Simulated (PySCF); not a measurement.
Molecule: `InChI=1S/C3HF2N2/c4-2-1-6-3(5)7-2/h1H/q-1`.

Geometry (Å), atoms numbered from 1 in this order:
```xyz
8

F    -1.9074   -1.3623    0.0592
C    -0.7747   -0.5951    0.0237
C    -0.6976    0.7700   -0.0003
N     0.6282    1.1054   -0.0342
C     1.2139   -0.0760   -0.0284
F     2.5675   -0.1846   -0.0543
N     0.4524   -1.1614    0.0053
H    -1.4732    1.5135    0.0044
```

Total charge -1.

Frames of a GFN2-xTB Langevin trajectory at 600 K; GIAO PBE0/pcSseg-1 shieldings in PySCF, gas phase, non-relativistic; equivalent atoms averaged within each frame.

References, each an isolated molecule treated in the same way: 19F (σref 170.95) vs CFCl3; 13C (σref 186.93), 1H (σref 31.72) against TMS; NH3 for 15N (σref 267.73). The references are static minima.

Problem. How do the shifts (ppm) fluctuate along the trajectory?

Solution. 
```csv
time (fs),F6,F1,C2,C5,C3,N7,N4,H8
optimised geometry,-135.4,-165.2,161.4,160.1,95.6,230.4,240.1,5.52
250,-136.4,-156.4,170.4,163.0,95.5,264.0,261.6,5.29
425,-130.8,-147.1,171.6,156.7,89.7,244.5,234.3,5.02
625,-125.4,-144.6,182.0,166.6,121.9,268.3,287.4,6.82
800,-130.6,-158.5,167.3,158.7,96.0,239.2,232.5,4.78
1000,-103.5,-160.0,166.0,167.4,101.4,232.1,245.8,6.60
mean of frames,-125.4,-153.3,171.5,162.5,100.9,249.6,252.3,5.70
standard deviation,12.8,7.0,6.3,4.7,12.5,15.8,22.8,0.94
```

5 frames give an uncertainty of the mean of about the standard deviation over 2.2 at best, since frames this close in time may not be independent; classical motion lacks zero-point vibration, and the reference would need the same averaging.

Time and hardware: 5 timed runs behind this (PBE0/pcSseg-1 NMR shielding; inputs of 8 atoms) needed 6.4 to 9.6 s of wall time each (median 6.4 s), on one thread of Arm Neoverse V1 (where recorded). Some hosts were shared with other jobs, which can slow a run.
